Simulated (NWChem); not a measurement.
Species: C2H9BS; SMILES of its parts B.S(C)C

```xyz
13

B      0.2875     1.7911     0.0000
H     -0.1580     2.2901    -1.0212
H      1.4950     1.5966     0.0000
H     -0.1580     2.2901     1.0212
C      0.2687    -0.8122    -1.3840
S     -0.5210     0.0239     0.0000
C      0.2687    -0.8122     1.3840
H      1.3595    -0.6958    -1.3143
H     -0.0201    -1.8721    -1.4006
H     -0.0914    -0.3161    -2.2949
H      1.3595    -0.6958     1.3143
H     -0.0914    -0.3161     2.2949
H     -0.0201    -1.8721     1.4006
```
Atoms are numbered in this order, from 1.

Program: NWChem. Medium grid unless said otherwise, to which SCAN and Minnesota functionals are sensitive. Coordinates come from a PBE0/def2-SVP optimisation.

Problem. Order these by “highest occupied level (eV)”, lowest first: PW6B95/def2-SVP; MPW1K/def2-SVP; B3LYP/def2-SVP; PBE/def2-SVP; CAM-B3LYP/def2-SVP.

Solution. CAM-B3LYP/def2-SVP (-9.10), MPW1K/def2-SVP (-8.72), PW6B95/def2-SVP (-7.82), B3LYP/def2-SVP (-7.51), PBE/def2-SVP (-6.42)
